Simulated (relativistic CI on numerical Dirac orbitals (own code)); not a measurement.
## Level scheme of Mt71+

Calculated at this level of theory: Dirac-Coulomb-Breit CI, KLI orbitals optimised for each configuration, model QED (radiative potential, 1s self-energy scaled to tabulated hydrogen-like ionisation energies), unscaled Slater integrals (own radial code, finite nucleus).

CI space (outside the closed core [Ar] 3d10): 4s2 4p6 4d2, 4s2 4p6 4d 4f, 4s2 4p5 4d3, 4s2 4p5 4d2 4f, 4s 4p6 4d3, 4s 4p6 4d2 4f, 4s2 4p6 4f 5s, 4s2 4p6 4d 5s, 4s2 4p6 4d 5p, 4s2 4p6 4d 5d, 4s2 4p5 4d2 5s, 4s2 4p6 4d 5f, 4s2 4p6 5s 5p, 4s2 4p6 4d 5g, 4s2 4p6 4d 6s, 4s 4p6 4d2 5s, 4s2 4p6 4f2, 4s2 4p5 4f3, 4s 4p6 4f3, 4p6 4d4, 4p5 4d5, 4p5 4d4 4f, 4s2 4p6 4f 5p, 4s2 4p5 4f2 5p, 4s 4p6 4f2 5p, 4s2 4p6 5s2, 4s2 4p5 4f 5s2, 4s 4p6 4f 5s2, 4s2 4p6 5p2, 4s2 4p5 4f 5p2, 4s 4p6 4f 5p2, 4s 4p6 4d 5s2, 4s 4p5 4d 4f 5s2, 4p6 4d 4f 5s2. Double excitations out of closed p, d and f shells are left out; levels of such configurations are missing from the list, as are those of other unlisted configurations, and high levels can miss mixing partners. These lack a partner that the ground configuration has and come out too high: 4s2 4p5 4d2 5s, 4s 4p6 4d2 5s.

The lowest level is 4s2 4p6 4d2 3F_2, with 69 % of that term; Hund's rules for 4s2 4p6 4d2 give 3F with J = 2, in agreement.

```
No.  Configuration  Term  J   E (eV)    %    Next component (%)  Landé g  Lifetime (s)
  1    4s2 4p6 4d2    3F  2    0.000   69                 26 1D    0.776              
  2    4s2 4p6 4d2    3P  0   16.333   64                 36 1S               7.73e-02
  3    4s2 4p6 4d2    3F  3  138.917  100                          1.071      4.05e-08
  4    4s2 4p6 4d2    3P  2  145.805   50                 26 1D    1.159      8.87e-08
  5    4s2 4p6 4d2    1G  4  148.713   77                 23 3F    1.045      2.72e-05
  6    4s2 4p6 4d2    3P  1  148.735  100                          1.489      6.49e-08
  7    4s2 4p6 4d2    3F  4  283.336   77                 23 1G    1.180      3.15e-08
  8    4s2 4p6 4d2    1D  2  289.273   48                 45 3P    1.194      3.07e-08
  9    4s2 4p5 4d3   3D°  2  298.751   28                16 5F°    1.075      2.79e-11
 10    4s2 4p5 4d3   3P°  1  304.373   24                23 5D°    1.035      1.58e-11
 11    4s2 4p5 4d3   3P°  0  305.028   51                40 5D°               2.06e-08
 12    4s2 4p6 4d2    1S  0  305.701   64                 36 3P               2.57e-08
 13    4s2 4p5 4d3   3F°  3  307.044   26                18 3G°    1.055      5.62e-11
 14    4s2 4p5 4d3   5F°  3  429.520   37                23 3D°    1.254      4.20e-11
 15    4s2 4p5 4d3   5S°  2  434.237   24                23 3P°    1.447      4.29e-11
 16    4s2 4p5 4d3   5G°  4  434.515   30                24 3F°    1.175      7.87e-11
 17    4s2 4p5 4d3   5D°  2  439.049   37                30 3F°    1.136      1.59e-11
 18    4s2 4p5 4d3   5D°  1  439.214   40                33 3D°    1.017      2.85e-11
 19    4s2 4p5 4d3   3G°  5  440.945   34                33 3H°    1.127      3.79e-11
 20    4s2 4p5 4d3   5D°  0  441.236   41                38 3P°               2.71e-11
 21    4s2 4p5 4d3   3H°  6  441.391   42                27 3I°    1.095      6.60e-03
 22    4s2 4p5 4d3   3F°  4  441.579   28                22 3H°    1.062      4.12e-11
 23    4s2 4p5 4d3   3G°  3  441.736   43                19 3F°    1.034      3.13e-11
 24    4s2 4p5 4d3   3G°  4  447.399   34                25 3F°    1.085      7.44e-11
 25    4s2 4p5 4d3   3D°  2  448.571   33                24 5D°    1.200      3.34e-11
 26    4s2 4p5 4d3   3S°  1  448.751   32                26 3P°    1.601      1.57e-11
 27    4s2 4p5 4d3   3G°  3  450.500   27                24 3F°    1.119      2.01e-11
 28    4s2 4p5 4d3   1H°  5  454.491   32                31 3G°    1.059      8.37e-11
 29    4s2 4p5 4d3   3G°  3  457.479   39  24 4s2 4p6 4d 4f 3G°    0.853      1.34e-12
 30    4s2 4p5 4d3   3F°  4  461.422   44                19 3G°    1.187      1.03e-10
 31    4s2 4p5 4d3   3F°  2  462.934   27                17 3D°    0.985      1.47e-12
 32    4s2 4p5 4d3   3P°  2  465.778   24                22 1D°    1.059      2.29e-12
 33    4s2 4p5 4d3   3D°  3  472.751   47                17 1F°    1.223      5.25e-11
 34    4s2 4p5 4d3   3D°  1  478.322   25                20 1P°    0.909      9.74e-13
 35    4s2 4p5 4d3   3D°  1  480.995   42                17 5F°    0.756      2.20e-13
 36  4s2 4p6 4d 4f   3H°  4  483.662   82                15 1G°    0.828      9.64e-11
 37  4s2 4p6 4d 4f   3F°  2  509.312   34    22 4s2 4p5 4d3 3F°    0.816      1.67e-13
 38  4s2 4p6 4d 4f   3G°  3  529.942   50    18 4s2 4p5 4d3 3G°    0.837      1.06e-13
 39  4s2 4p6 4d 4f   3G°  4  533.215   38                25 1G°    1.070      2.70e-12
 40  4s2 4p6 4d 4f   3D°  1  537.373   27                21 1P°    0.934      1.22e-13
 41  4s2 4p6 4d 4f   3F°  3  538.169   39                33 3D°    1.148      1.29e-12
 42  4s2 4p6 4d 4f   3H°  5  541.400   57                25 1H°    1.039      3.40e-12
 43  4s2 4p6 4d 4f   3P°  2  543.963   47                29 3D°    1.326      2.90e-12
 44    4s2 4p5 4d3   5F°  4  569.286   31                26 5D°    1.256      8.55e-11
 45    4s2 4p5 4d3   5G°  5  574.078   48                20 5F°    1.221      2.97e-11
 46    4s2 4p5 4d3   3D°  2  574.785   32                28 3F°    1.165      3.58e-11
 47    4s2 4p5 4d3   5G°  6  577.503   47                23 3I°    1.174      4.12e-08
 48    4s2 4p5 4d3   3P°  1  582.213   60                20 5D°    1.485      2.09e-11
 49    4s2 4p5 4d3   3I°  7  582.603  100                          1.130      1.11e-07
 50    4s2 4p5 4d3   3G°  4  582.626   27                27 3F°    1.200      2.55e-11
 51    4s2 4p5 4d3   3G°  3  582.935   24                24 1F°    1.135      8.27e-12
 52    4s2 4p5 4d3   3G°  5  583.625   37                31 3H°    1.149      4.57e-11
 53    4s2 4p5 4d3   3D°  2  585.452   30                17 5P°    1.378      3.14e-12
 54    4s2 4p5 4d3   3D°  3  587.795   35                28 5D°    1.269      1.19e-11
 55    4s2 4p5 4d3   3F°  4  590.612   30                24 1G°    1.145      6.66e-12
 56    4s2 4p5 4d3   3F°  3  591.663   38                27 3D°    1.260      4.60e-12
 57    4s2 4p5 4d3   3H°  6  592.236   69                24 1I°    1.105      1.03e-07
 58    4s2 4p5 4d3   3D°  1  592.703   55                16 1P°    0.804      2.97e-11
 59    4s2 4p5 4d3   3G°  5  592.793   58                18 1H°    1.114      2.71e-12
 60    4s2 4p5 4d3   3G°  4  592.983   32                21 3F°    1.099      1.21e-12
 61    4s2 4p5 4d3   3P°  0  594.209   76                20 5D°               6.75e-11
 62    4s2 4p5 4d3   3F°  2  597.539   41                40 1D°    0.940      1.42e-11
 63    4s2 4p5 4d3   3F°  4  602.581   36                35 3G°    1.114      4.12e-12
 64  4s2 4p6 4d 4f   3F°  3  605.180   19    19 4s2 4p5 4d3 3G°    1.079      1.14e-12
 65    4s2 4p5 4d3   3D°  2  606.720   25  19 4s2 4p6 4d 4f 3D°    1.016      1.06e-12
 66    4s2 4p5 4d3   1H°  5  608.032   35                33 3G°    1.065      1.71e-12
 67    4s2 4p5 4d3   3F°  3  610.291   37                19 3G°    1.080      4.05e-13
 68    4s2 4p5 4d3   3D°  1  611.431   37                37 3P°    1.073      1.05e-11
 69    4s2 4p5 4d3   3D°  1  613.443   29                24 3P°    1.034      1.03e-12
 70    4s2 4p5 4d3   3P°  0  613.871   55  34 4s2 4p6 4d 4f 3P°               1.08e-12
```

Energies count from the lowest computed level; ° marks odd parity; lifetimes are radiative, by E1, M1, E2, M2, E3 decay to levels of this space only.

The mean weight of the leading LS term, summed over parents, in these 70 levels is 44 %, and that of the leading jj configuration (from the same eigenvectors) 92 %, so jj coupling describes them better and the LS labels are nominal.

At this charge energies of transitions that change n are usually good to better than 1 %, and those within a shell (Δn = 0) to a few per cent.

LS names give the leading component of a level, which can be under half, so a name can repeat, a term be missing and a line seem to break the LS rules.

Run time: the calculation behind this took 7.4 s (wall time) on one thread of Arm Neoverse V1. The host was shared, so the time is rough.
